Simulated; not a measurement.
The curium ion Cm4+, 92 electrons, occupied as [Rn] 5f4 6d2 (not the ground configuration).

Calculated with a radial shooting solver on a logarithmic mesh with Libxc functionals: Dirac Kohn-Sham, Wu-Cohen GGA, spin-unpolarised, spherical densities, point nucleus; open shells are shared between the two j in proportion to 2j + 1.

Energy parts (eV):
part                       energy
total                  -853367.41
kinetic                1074779.66
electron-nucleus      -2225133.51
Hartree                 310990.59
exchange-correlation    -14004.15

Orbitals (lengths in bohr, moments of r in powers of bohr; <r^-3> diverges for s and p1/2; r(max) is where P^2 peaks):
orbital	occ.	eigenvalue (eV)	<r^-3>	r(max)
1s1/2	2	-128685.7	-	0.007486
2s1/2	2	-24473.78	-	0.04539
2p1/2	2	-23625.20	-	0.03200
2p3/2	4	-18880.56	41290	0.04148
3s1/2	2	-6305.140	-	0.1284
3p1/2	2	-5920.867	-	0.1186
3p3/2	4	-4815.298	10440	0.1374
3d3/2	4	-4220.041	1865	0.1053
3d5/2	6	-4001.627	1398	0.1102
4s1/2	2	-1688.884	-	0.2853
4p1/2	2	-1513.913	-	0.2809
4p3/2	4	-1219.333	2820	0.3167
4d3/2	4	-944.9470	477.6	0.3038
4d5/2	6	-891.6499	347.9	0.3138
4f5/2	6	-530.4807	88.26	0.2641
4f7/2	8	-516.0824	82.12	0.2685
5s1/2	2	-426.1462	-	0.5856
5p1/2	2	-355.9376	-	0.5999
5p3/2	4	-281.9354	707.3	0.6720
5d3/2	4	-179.2644	102.3	0.7164
5d5/2	6	-168.0485	73.54	0.7391
5f5/2	1.71429	-55.9207	10.86	0.8829
5f7/2	2.28571	-54.2192	9.960	0.8980
6s1/2	2	-101.9137	-	1.210
6p1/2	2	-79.6751	-	1.300
6p3/2	4	-65.3707	133.3	1.475
6d3/2	0.8	-38.4460	13.71	1.816
6d5/2	1.2	-36.9560	9.791	1.880
6f5/2	0	-16.9462	0.8352	3.298
6f7/2	0	-16.8150	0.7906	3.342
7s1/2	0	-34.2867	-	2.596
7p1/2	0	-28.0390	-	2.923
7p3/2	0	-24.9848	29.63	3.294
7d3/2	0	-17.2772	3.451	4.230

The highest occupied level is 6d5/2 at -36.956 eV. The density falls to 0.001 e/bohr^3 at r = 3.60 bohr. Summed over all electrons, <r^2> = 50.81 bohr^2, which gives a Langevin (diamagnetic) susceptibility term of -40.2 x 10^-6 cm^3/mol.

Time and hardware: the run behind this took 0.25 s of wall time on one thread (processor not recorded).
